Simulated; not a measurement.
The calcium ion Ca3+, configuration [Ne] 3p5 4s2 (not the ground configuration).

Calculated with a radial shooting solver on a logarithmic mesh with Libxc functionals: Dirac Kohn-Sham, Wu-Cohen GGA, spin-unpolarised, spherical densities, finite nucleus; open shells fill j = l - 1/2 first; Fermi nuclear charge, rms radius 3.4776 fm.

Energy parts (eV):
| part | energy |
|---|---|
| total | -18314.007 |
| kinetic | 18460.286 |
| electron-nucleus | -42689.068 |
| Hartree | 6834.676 |
| exchange-correlation | -919.901 |

Orbitals (lengths in bohr, moments of r in powers of bohr; <r^-3> diverges for s and p1/2):
| orbital | occ. | eigenvalue (eV) | <r^-3> | <r^4> | <r> | small-component weight |
|---|---|---|---|---|---|---|
| 1s1/2 | 2 | -4008.754 | - | 0.0001627 | 0.07687 | 5.10e-03 |
| 2s1/2 | 2 | -472.6556 | - | 0.04339 | 0.3636 | 8.59e-04 |
| 2p1/2 | 2 | -396.1717 | - | 0.03552 | 0.3250 | 8.39e-04 |
| 2p3/2 | 4 | -392.4602 | 185.4 | 0.03646 | 0.3276 | 8.32e-04 |
| 3s1/2 | 0 | -94.8544 | - | 2.753 | 1.079 | 1.95e-04 |
| 3p1/2 | 2 | -74.8774 | - | 3.601 | 1.131 | 1.74e-04 |
| 3p3/2 | 3 | -74.3819 | 24.86 | 3.669 | 1.137 | 1.73e-04 |
| 3d3/2 | 0 | -44.5975 | 2.230 | 6.501 | 1.241 | 1.21e-04 |
| 3d5/2 | 0 | -44.5489 | 2.214 | 6.526 | 1.242 | 1.21e-04 |
| 4s1/2 | 2 | -29.6528 | - | 81.29 | 2.593 | 5.32e-05 |
| 4p1/2 | 0 | -24.2215 | - | 120.5 | 2.845 | 4.64e-05 |
| 4p3/2 | 0 | -24.1235 | 4.921 | 122.1 | 2.855 | 4.62e-05 |
| 4f5/2 | 0 | -11.3253 | 0.04731 | 455.3 | 3.861 | 1.94e-05 |
| 4f7/2 | 0 | -11.3246 | 0.04728 | 455.4 | 3.862 | 1.94e-05 |

The highest occupied level is 4s1/2 at -29.653 eV. The configuration is held as typed, so some empty levels lie below it. The density falls to 0.001 e/bohr^3 at r = 4.03 bohr. The electron density at the nucleus is 6109 e/bohr^3.

Cost: the calculation behind this took 0.1 s of wall time on one thread (processor not recorded).
